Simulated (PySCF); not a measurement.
# Broadened absorption spectrum of C6H4O

C6H4O.
InChI=1S/C6H4O/c1-3-4-5-6(2)7/h1H,2H3

Computed, not measured: TDDFT PBE0/def2-SVPD, vertical, gas phase, core orbitals frozen in the response in PySCF. Isolated species at its GFN2-xTB geometry, gas phase.

Broadening: Gaussians 0.4 eV wide at half height, area fixed by f = 4.319×10⁻⁹ ∫ε dν̃. The width is an assumption, not a result. The curve ends short of the highest state used, and states not computed would add to its high-energy end.

(E (eV), ε (L mol⁻¹ cm⁻¹)): (3.02, 0), (3.10, 0), (3.18, 0), (3.26, 0), (3.34, 1), (3.42, 2), (3.50, 3), (3.58, 3), (3.66, 3), (3.74, 3), (3.82, 3), (3.90, 7), (3.97, 28), (4.05, 111), (4.13, 361), (4.21, 946), (4.29, 1983), (4.37, 3330), (4.45, 4480), (4.53, 4828), (4.61, 4169), (4.69, 2883), (4.77, 1597), (4.85, 709), (4.93, 253), (5.01, 73), (5.09, 18), (5.17, 5), (5.25, 5), (5.33, 15), (5.41, 44), (5.48, 98), (5.56, 198), (5.64, 320), (5.72, 415), (5.80, 430)

**Question.** Where are the band maxima, and which computed states make them?

**Answer.** 275 nm (4.52 eV), ε about 4800, made up of S3 (100%); 215 nm (5.77 eV), ε about 440, made up of S5 (100%) (ε in L mol⁻¹ cm⁻¹; maxima over ε = 5, shares over 10%). The states used: S1 3.62 eV (f 0.0001); S2 3.93 eV (f 0.0000); S3 4.52 eV (f 0.072); S4 5.07 eV (f 0.0000); S5 5.77 eV (f 0.0065); S6 6.40 eV (f 0.0000).

**Question.** Coming from long wavelengths, where does ε first pass 100 L mol⁻¹ cm⁻¹?

**Answer.** At about 307 nm (4.05 eV), 0.42 eV above S1.

**Question.** What would ε be at 4.52 eV, the highest of these maxima, with half the width (0.2 eV)?

**Answer.** About 9680 L mol⁻¹ cm⁻¹ against 4840, a factor of about 2.00; a lone state at its own centre would give exactly 2.

**Question.** On this curve, what absorbance would a 10⁻⁵ mol/L sample give at 280 nm over a 1 cm path?

**Answer.** 280 nm is 4.428 eV, where ε is about 4200 L mol⁻¹ cm⁻¹, so A = ε c l ≈ 0.042 (Beer–Lambert, with the gas-phase spectrum and the assumed width).

Timing: the TDDFT PBE0/def2-SVPD run behind this (11 atoms in its input) took 25 s (wall time) on one thread of Arm Neoverse N1, with a peak memory of 0.73 GiB. The host was shared with other jobs, which can slow a run.
